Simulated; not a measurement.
`B[SiH](C)[SiH3]` + `COB(O)OC` → `COB(OC)OC` + `B[SiH2][SiH3]`  (substitution at a C–Si bond)

Isolated molecules relaxed with PBE0-D4/def2-TZVP; ΔE leaves out vibrations. CCSD(T)/CBS is the MP2 limit (def2-TZVPP, def2-QZVPP) plus CCSD(T) − MP2 in def2-TZVPP, frozen cores. Functionals use def2-TZVPP. B3LYP here is the variant with VWN-RPA as its local correlation; programs differ in this. One conformer a species, not always the lowest.

```json
{"level": "LDA (SPW92)", "ΔE (kcal/mol)": "21.4", "difference from CCSD(T)/CBS": "-0.2"}
{"level": "r2SCAN-D4", "ΔE (kcal/mol)": "21.6", "difference from CCSD(T)/CBS": "0.0"}
{"level": "B3LYP-D4", "ΔE (kcal/mol)": "20.1", "difference from CCSD(T)/CBS": "-1.5"}
{"level": "r2SCAN0-D4", "ΔE (kcal/mol)": "21.9", "difference from CCSD(T)/CBS": "0.3"}
{"level": "BHLYP-D4", "ΔE (kcal/mol)": "20.0", "difference from CCSD(T)/CBS": "-1.6"}
{"level": "ωB97X-V", "ΔE (kcal/mol)": "20.0", "difference from CCSD(T)/CBS": "-1.6"}
{"level": "PBE", "ΔE (kcal/mol)": "21.4", "difference from CCSD(T)/CBS": "-0.2"}
{"level": "PBE0", "ΔE (kcal/mol)": "21.6", "difference from CCSD(T)/CBS": "0.0"}
{"level": "r2SCANh", "ΔE (kcal/mol)": "21.7", "difference from CCSD(T)/CBS": "0.1"}
{"level": "r2SCAN0", "ΔE (kcal/mol)": "21.8", "difference from CCSD(T)/CBS": "0.2"}
{"level": "LC-ωPBE", "ΔE (kcal/mol)": "21.5", "difference from CCSD(T)/CBS": "-0.1"}
{"level": "RPA@PBE/def2-TZVPP", "ΔE (kcal/mol)": "18.7", "difference from CCSD(T)/CBS": "-2.9"}
{"level": "HF/def2-TZVPP", "ΔE (kcal/mol)": "17.5", "difference from CCSD(T)/CBS": "-4.1"}
{"level": "MP2/def2-TZVPP", "ΔE (kcal/mol)": "22.7", "difference from CCSD(T)/CBS": "1.1"}
{"level": "CCSD/def2-TZVPP", "ΔE (kcal/mol)": "20.5", "difference from CCSD(T)/CBS": "-1.1"}
{"level": "HF/CBS(def2)", "ΔE (kcal/mol)": "17.5", "difference from CCSD(T)/CBS": "-4.1"}
{"level": "CCSD(T)/CBS", "ΔE (kcal/mol)": "21.6", "difference from CCSD(T)/CBS": "0"}
```

Largest T1 diagnostic among the species: 0.014.

At CCSD(T), def2-SVP lies −4.6 kcal/mol from the extrapolated value and def2-TZVPP −0.8 kcal/mol. Leaving LDA and LC-ωPBE aside and taking each functional with its dispersion term where it has one, the values, not all of them listed here, spread over 2.4 kcal/mol, from CAM-B3LYP-D4 to PBE-QIDH.

CCSD(T)/CBS has its own doubt, a few kJ/mol and more with outer-core shells, so smaller differences from it don't rank the levels.

Wall-clock times of runs on species here (10 to 16 atoms): LC-wPBE/def2-TZVPP single point (4 runs), 1.6 to 7.5 s each on 2 to 4 threads, plus one NVIDIA H100 GPU for one of the runs; CAM-B3LYP-D4/def2-TZVPP single point (4 runs), 2 to 5.5 s each on 2 to 4 threads, plus one NVIDIA H100 GPU for one of the runs; wB97X-V/def2-TZVPP single point (4 runs), 4 to 11 s each on 2 to 4 threads, plus one NVIDIA H100 GPU for one of the runs; PBE0-D4/def2-TZVP vibrational analysis (4 runs), 1.9 to 3.2 min each on 2 to 4 threads, plus one NVIDIA H100 GPU for one of the runs. They ran on various AMD EPYC, Arm Neoverse and Intel Xeon processors. The hosts and some GPUs were shared with other jobs. The program was a development build.
